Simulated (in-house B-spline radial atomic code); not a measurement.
Configurations of Sg, with energies counted from [Rn] 5f14 6d4 7s2. All numbers are computed (Dirac-Hartree-Fock, average of configuration; Fermi nucleus of rms radius 5.96664 fm) with an all-electron radial atomic-structure program (B-spline basis), not measured. Energies include first-order Breit, QED and recoil terms.

Occupations are held fixed; configurations that lie above the ionisation limit could autoionise.

```csv
configuration,E - E(ref) (eV),highest orbital,its <r> (bohr)
[Rn] 5f14 6d4 7s1 7p1,4.3536,7p3/2,5.405
[Rn] 5f14 6d4 7s1 8p1,6.6641,8p3/2,13.72
[Rn] 5f14 6d4 6g1 7s1,7.7706,6g7/2,44
[Rn] 5f14 6d4 7s1 11p1,7.779,11p3/2,55.55
[Rn] 5f13 6d4 7s2 7g1,34.202,7g7/2,63.5
[Xe] 4f14 5d10 5f14 6s2 6p5 6d4 7s2 7g1,49.233,7g7/2,63.5
```

Question: Order these further configurations by energy, lowest first.
A. [Rn] 5f14 6d3 7s2 11p1
B. [Xe] 4f14 5d10 5f14 5g1 6s2 6p5 6d4 7s2
C. [Rn] 5f14 6d3 6g1 7s2
D. [Rn] 5f13 6d4 7s2 10s1
E. [Rn] 5f13 6d4 7s2 9p1

Answer: C (5.9224 eV), A (5.925 eV), E (33.623 eV), D (33.779 eV), B (48.967 eV).

Question: How far above the reference does [Xe] 4f14 5d10 5f14 6s2 6p5 6d4 7s2 7f1 lie?

Answer: 48.966 eV; its least bound orbital is 7f5/2 with <r> = 31.38 bohr.

Run times: 13 timed runs behind this needed 2.4 to 12 s of wall time each (median 8.1 s), on one thread (processor not recorded).
